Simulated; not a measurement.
The same path of CH6Si + FH + FH (12 atoms, charge 0, multiplicity 1) was run 3 times with different band settings. Lost on the way: Si1–H2, H6–F7, H8–F9. Made: Si1–F7, H2–H8, H6–F9.

Level of theory: RKS CAM-B3LYP-D4/def2-mTZVP.

Relaxed end points:

```xyz
12
Properties=species:S:1:pos:R:3
Si -0.550 -1.091 -0.578
H 0.419 -1.370 0.532
H -0.469 -2.273 -1.462
H -1.887 -1.032 0.045
C -0.082 0.492 -1.442
H 0.401 1.431 2.051
F -0.194 1.987 1.577
H 1.027 -0.613 1.740
F 1.297 0.001 2.407
H -0.763 0.696 -2.268
H -0.127 1.333 -0.752
H 0.927 0.440 -1.852
```

```xyz
12
Properties=species:S:1:pos:R:3
Si -1.299 -0.306 -0.276
H 2.050 -1.814 0.734
H -1.054 -1.758 -0.233
H -2.692 -0.028 -0.670
C -0.058 0.606 -1.302
H 0.330 0.813 1.928
F -1.161 0.223 1.269
H 2.031 -1.175 1.119
F 1.238 1.041 1.998
H -0.074 0.252 -2.335
H -0.263 1.677 -1.317
H 0.952 0.467 -0.916
```

Common settings: spring 5.0 eV/Å²; start path through a guess of the saddle point; force threshold 0.05 eV/Å; iteration limit 60; end points relaxed.

| run | movable images | climbing image | optimiser |
| --- | --- | --- | --- |
| 1 | 7 | yes | quadratic models (default) |
| 2 | 8 | no | quadratic models (default) |
| 3 | 7 | from the first iteration | fire |

(1) What does each run give, and how far can it be trusted?

## Answers

(1) Run 1: converged after 26 iterations, highest image 1.394 eV above the first end. Neighbouring images differ by up to 1.4 eV, so the band resolves the path poorly. A vibrational analysis at the climbing image gives one clearly imaginary mode, 1194i cm⁻¹: a first-order saddle point.
Run 2: converged after 12 iterations, highest image 0.962 eV above the first end. Neighbouring images differ by up to 1.3 eV, so the band resolves the path poorly. No image climbed, so the highest image needn't sit at the top of the path.
Run 3: converged after 56 iterations, highest image 1.400 eV above the first end. Neighbouring images differ by up to 1.5 eV, so the band resolves the path poorly. The order of the stationary point at the top wasn't checked.
The orbitals stay closed-shell, which can raise the energy where a bond breaks towards radicals; this wasn't checked here.

Wall time of the runs: CAM-B3LYP-D4/def2-mTZVP relaxation (12 atoms), 39 s; CAM-B3LYP-D4/def2-mTZVP vibrational analysis, 2.1 min; CAM-B3LYP-D4/def2-mTZVP path search (3 runs, 12 atoms), 4.1 to 15 min each. They ran on 4 threads of Arm Neoverse N1. Launch command: `dft run input.yaml --threads 4 --pin off --max-ram 5120MiB --backend cpu --events-out ev --progress --plain --runs-dir out`. Each time covers all that its run computed. The hosts were shared with other jobs. The program was a development build.
